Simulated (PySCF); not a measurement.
# Structure from NMR data

An unknown has the formula C$_{4}$H$_{11}$NOSi$_{3}$. Its calculated NMR data are:

¹H NMR (300 MHz, computed): δ 6.82 (d, 1H), 6.10 (d, 1H), 6.10 (br s, 1H), 5.59 (br s, 1H), 5.55 (s, 1H), 4.81 (s, 6H).

¹³C{¹H} NMR (computed): δ 159.4 (CH), 152.7 (C), 126.4 (CH2), 121.5 (CH).

[PySCF 2.14.0 with density-fitted response routines: GIAO PBE0/pcSseg-1 shieldings; GFN2-xTB geometry; no solvent; non-relativistic Hamiltonian; fast rotation and ring inversion assumed for equivalent nuclei; single conformer]

Shifts are taken against calculated references (same method and geometry level): ¹H and ¹³C vs TMS.

Question: Choose the structure that fits.
A. C[C@@](C#N)(C=O)[SiH]([SiH3])[SiH3]
B. COC[Si]1(C#N)[SiH2]C[SiH2]1
C. C[Si@H](C#CC(N)=O)[SiH2][SiH3]
D. NC(=O)C1=C[SiH2]C1([SiH3])[SiH3]
E. C=C1C=CO[Si@@H]1N([SiH3])[SiH3]

Answer: E. 

1. The formula gives 3 degrees of unsaturation (1 ring in the answer).
2. 4 carbon signals for 4 carbons: no two carbons are equivalent.
3. Carbon types of the structure: 1 × C, 2 × CH, 1 × CH2, leaving 7 H on heteroatoms.
4. δC 159.4: alkene carbon bearing oxygen; an sp2 carbon further deshielded by the attached heteroatom.
5. δC 152.7: fully substituted alkene carbon; as expected for a trigonal carbon in a double bond.
6. δC 126.4: terminal =CH2 carbon; an sp2 carbon of a C=C bond.
7. δC 121.5: β carbon of an enol-ether or enamine type C=C.
8. δH 6.82: hydrogen on an alkene carbon bearing oxygen; olefinic region.

The others: NC(=O)C1=C[SiH2]C1([SiH3])[SiH3] would give 3 signals for carbon-bound and other non-exchanging H, not 6; C[Si@H](C#CC(N)=O)[SiH2][SiH3] would give 5 signals for carbon-bound and other non-exchanging H, not 6; COC[Si]1(C#N)[SiH2]C[SiH2]1 has carbons computed at 123.6, 67.6, 65.3, -9.6, with a different DEPT pattern; C[C@@](C#N)(C=O)[SiH]([SiH3])[SiH3] would give 5 signals for carbon-bound and other non-exchanging H, not 6.

Shifts are as computed. Against solution values, carbons near 30 ppm lie about +3 ppm off and those near 130 ppm about +5 ppm. Of 1211 compounds with measured shifts, 218 miss one by over three times the rms of a fit or turn the order of signals round; such compounds aren't used in these exercises. No couplings were computed; multiplicities are counted from neighbouring protons, with m where these are inequivalent, close in shift, in a saturated or five-membered ring or joined by F or P, and br s for small geminal =CH2 splittings.

Time and hardware: 5 timed runs behind this (PBE0/pcSseg-1 NMR shielding; inputs of 20 atoms) needed 59 s to 1.7 min of wall time each (median 71 s), on one thread of various Arm Neoverse and Intel Xeon processors. The hosts were shared with other jobs, which can slow a run.
